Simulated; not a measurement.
F6Nb (SMILES [F][Nb-]([F])([F])([F])([F])[F]), charge -1, singlet, geometry from GFN2-xTB (such geometries of metal compounds can be far from the true shape) (core potentials on Nb) (a gas-phase anion, which may not be bound at this level), with bond 7-1 at 1.5 times its length.

Input for the program:
Input:
```yaml
crystal:
  periodic: [false, false, false]
  atoms:
    - {symbol: Nb, position_ang: [0.00000000, 0.00000000, -0.00000000]}
    - {symbol: F, position_ang: [1.11527446, -0.47737769, -1.40718583]}
    - {symbol: F, position_ang: [-1.11527446, 0.47737769, 1.40718583]}
    - {symbol: F, position_ang: [-1.17152260, 0.79987238, -1.19984896]}
    - {symbol: F, position_ang: [-0.91410953, -1.60754884, -0.17913416]}
    - {symbol: F, position_ang: [0.91410953, 1.60754884, 0.17913416]}
    - {symbol: F, position_ang: [1.75728390, -1.19980857, 1.79977344]}
basis:
  gaussian:
    orbitals: def2-SVP
hamiltonian:
  xc: pbe0
total_charge: -1
scf: {lower_state_search: off}
magnetization: {spin_polarized: true}
```

Q: Give the total energy at the level the program with PBE0/def2-SVP.

A: -655.358163 Ha

Q: Give the number of basis functions at the level PBE0/def2-SVP.

A: 115

A gas-phase anion may not be bound at this level; its values then depend on the basis.
